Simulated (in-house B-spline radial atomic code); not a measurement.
Ionisation energies with and without relativity, with size and susceptibility from the Dirac run. Dirac energy differences include first-order Breit, QED and recoil terms. NIST's values go from ground level to ground level; the uncertainty of those that are theory runs from under 0.1 % in few-electron ions to several per cent in heavy many-electron ones. Computed with an all-electron radial atomic-structure program (B-spline basis): non-relativistic Hartree-Fock and Dirac-Hartree-Fock, averages of the configuration (point nuclei without relativity, finite nuclei with it).

For ions that NIST doesn't list, the configuration is carried over from the isoelectronic series.

| ion | configuration | configuration after | ionisation non-relativistic (eV) | ionisation Dirac Breit and QED (eV) | tabulated value (eV) | tabulated kind | radius at density 0.001 (bohr) | diamagnetic susceptibility (10⁻⁶ cm³/mol) |
| --- | --- | --- | --- | --- | --- | --- | --- | --- |
| Al | [Ne] 3s2 3p1 | [Ne] 3s2 | 5.498 | 5.489 | 5.985769 | measured | 4.599 | -26.474 |
| Se | [Ar] 3d10 4s2 4p4 | [Ar] 3d10 4s2 4p3 | 9.940 | 9.906 | 9.752368 | measured | 4.283 | -32.466 |
| Rh | [Kr] 4d8 5s1 | [Kr] 4d8 | 5.712 | 6.074 | 7.4589 | measured | 4.429 | -41.476 |
| Sn | [Kr] 4d10 5s2 5p2 | [Kr] 4d10 5s2 5p1 | 6.418 | 6.366 | 7.343918 | measured | 4.786 | -49.247 |
| Xe | [Kr] 4d10 5s2 5p6 | [Kr] 4d10 5s2 5p5 | 11.685 | 11.668 | 12.12984 | measured | 4.414 | -48.469 |
| Nd | [Xe] 4f4 6s2 | [Xe] 4f4 6s1 | 4.357 | 4.562 | 5.525 | measured | 5.429 | -74.551 |
| Pb | [Xe] 4f14 5d10 6s2 6p2 | [Xe] 4f14 5d10 6s2 6p1 | 6.207 | 6.155 | 7.41668 | measured | 4.8 | -59.221 |
| Lv | [Rn] 5f14 6d10 7s2 7p4 | [Rn] 5f14 6d10 7s2 7p3 | 7.979 | 8.760 | - | - | 4.94 | -77.562 |

Time and hardware: 32 timed runs behind this took 0.03 to 3.5 s of wall time each (median 0.56 s), on one thread (processor not recorded).
